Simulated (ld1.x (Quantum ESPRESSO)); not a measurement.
# californium: excitation energies, all-electron against TM

- Element: Cf
- Generator: ld1.x (Quantum ESPRESSO) 7.5
- Type: norm-conserving Troullier–Martins (Kleinman–Bylander form)
- Functional: LDA (PZ)
- Relativity: fully relativistic
- Frozen core: [Xe] 4f14 5d10 6s2
- Valence charge: 18
- Reference configuration: 5f10 6p6 6d0 7s2 7p0
- Partial waves: 7s (bound): rc 3.15 bohr; 6d (bound, empty): rc 4.20 bohr; 5f (bound): rc 0.85 bohr; 6p (bound): rc 1.85 bohr
- Local potential: the p channel
- Core correction: none

Open shells are filled in proportion to 2j + 1 (rel_dist='average').

Energies are relative to the spin-unpolarised reference configuration 5f10 6p6 6d0 7s2 7p0; without spin polarisation the order of configurations can differ from experiment. Not all tests gave a result: 1 of 7 tests not solved or not reliable. The p channel is local and has no spin–orbit splitting in the pseudo-atom.

Give the all-electron excitation energy and the error of the potential for: 5f10 6p6 6d0 7s1 7p0; 5f10 6p6 6d0 7s0 7p0; 5f9 6p6 6d0 7s0 7p0; 5f10 6p6 6d0.5 7s1.5 7p0; 5f10 6p5 6d0 7s2 7p0; 5f9 6p6 6d1 7s2 7p0.

| valence configuration | charge | ΔE all-electron (eV) | error AE − PS (meV) |
| --- | --- | --- | --- |
| 5f10 6p6 6d0 7s1 7p0 | +1 | 6.882 | +7.5 |
| 5f10 6p6 6d0 7s0 7p0 | +2 | 19.494 | -11 |
| 5f9 6p6 6d0 7s0 7p0 | +3 | 44.943 | +92 |
| 5f10 6p6 6d0.5 7s1.5 7p0 | 0 | 1.606 | +1.0 |
| 5f10 6p5 6d0 7s2 7p0 | +1 | 30.764 | +1168 |
| 5f9 6p6 6d1 7s2 7p0 | 0 | 4.637 | +43 |

Levels in the configuration 5f10 6p5 6d0 7s2 7p0:

```tsv
level	all-electron (eV)	pseudo (eV)
5f j=5/2	-15.709	-14.437
5f j=7/2	-14.045	-12.812
6p j=1/2	-44.993	-34.189
6p j=3/2	-31.534	-34.189
7s j=1/2	-11.029	-10.786
```

These tests converged, but a pseudo level misses the all-electron one widely, so the file describes the atom poorly there or has found another state: 5f10 6p6 6d0 7s1 7p0: 6p by 9.6 eV; 5f10 6p6 6d0 7s0 7p0: 6p by 9.6 eV; 5f9 6p6 6d0 7s0 7p0: 6p by 10.2 eV (a node warning on the way); 5f10 6p6 6d0.5 7s1.5 7p0: 6p by 9.5 eV; 5f10 6p5 6d0 7s2 7p0: 6p by 10.8 eV; 5f9 6p6 6d1 7s2 7p0: 6p by 10.5 eV.

A Bessel basis up to 400 Ry misses an occupied level by 0.59 Ry, so cutoffs and ghosts were not judged. The potential misses its own reference levels by up to 9.5 eV, so it is not fit for use.

Timing: the run behind this took 2.8 s of wall time on one thread (processor not recorded).
